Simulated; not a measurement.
Calculated with an electronic-structure code (gas phase, PBE0-D4/def2-TZVP geometries, no zero-point term in ΔE). CCSD(T)/CBS is the MP2 limit (def2-TZVPP, def2-QZVPP) plus CCSD(T) − MP2 in def2-TZVPP, frozen cores. This one scheme is used for every species. Each species was taken in one conformer, which may not be the lowest.

`CN[SiH2]BN` + HCl → `NBCl` + `CN[SiH3]`  (cleavage of the B–Si bond)

`CN[SiH2]BN`:

```xyz
14

C     1.784    0.257   -1.437
N     0.891    0.167   -0.297
Si   -0.791    0.595   -0.404
B    -1.702   -0.170    1.223
N    -1.013   -1.158    1.909
H     1.289   -0.164   -2.315
H     2.694   -0.326   -1.266
H     2.083    1.284   -1.689
H     1.348    0.445    0.560
H    -1.285   -0.028   -1.670
H    -1.032    2.067   -0.568
H    -2.784    0.152    1.628
H    -1.368   -1.630    2.725
H    -0.113   -1.492    1.600
```

HCl:

Z-matrix (Å, degrees):
```
Cl
H 1 1.279
```

`NBCl`:

Z-matrix (Å, degrees):
```
N
B 1 1.383
H 1 1.006 2 123.2
H 1 1.005 2 122.2 3 -180.0
Cl 2 1.768 1 119.7 3 -0.0
H 2 1.191 1 121.5 3 180.0
```

`CN[SiH3]`:

```xyz
10

C     0.578   -1.239   -0.289
N     0.590    0.205   -0.200
Si   -0.729    1.116    0.411
H     1.595   -1.640   -0.266
H     0.052   -1.653    0.576
H     0.081   -1.624   -1.190
H     1.185    0.646   -0.882
H    -1.057    0.620    1.776
H    -1.990    1.031   -0.389
H    -0.305    2.539    0.452
```

```tsv
species	HF/CBS(def2) energy (Eh)
`CN[SiH2]BN`	-465.77451
HCl	-460.11403
`NBCl`	-540.53625
`CN[SiH3]`	-385.40185
```

Problem. Work out ΔE.

Solution. ΔE = (-540.53625) + (-385.40185) − (-465.77451) − (-460.11403) = -0.04956 Eh = -130.1 kJ/mol. CCSD(T)/CBS gives -106.3 kJ/mol.

Largest T1 diagnostic among the species: 0.012.

Leaving LDA and LC-ωPBE aside and taking each functional with its dispersion term where it has one, the values, not all of them listed here, spread over 16.1 kJ/mol, from BHLYP-D4 to revPBE-D4. At CCSD(T), def2-SVP lies −5.9 kJ/mol from the extrapolated value and def2-TZVPP +1.2 kJ/mol. In def2-TZVPP, CCSD(T) changes the Hartree–Fock value by +24.6 kJ/mol (the triples alone add +2.4 kJ/mol) and MP2 changes it by +16.1 kJ/mol.

Wall-clock times of runs on species here (2 to 14 atoms): CCSD(T)/def2-QZVPP single point, 0.95 s on 2 threads; LC-wPBE/def2-TZVPP single point, 2.2 s on 4 threads; PBE0-D4/def2-TZVPP single point (4 runs), 0.2 to 5.5 s each on 2 to 4 threads; CCSD(T)/def2-SVP single point (4 runs), 0.1 to 4.5 s each on 2 to 4 threads; MP2/def2-QZVPP single point (3 runs), 15 to 35 s each on 2 to 4 threads; PBE0-D4/def2-TZVP vibrational analysis (4 runs), 1.5 s to 2.8 min each on 2 to 4 threads. The processor was Intel Xeon Platinum 8488C (where recorded). Some hosts were shared, so the times are rough. The program was a development build.
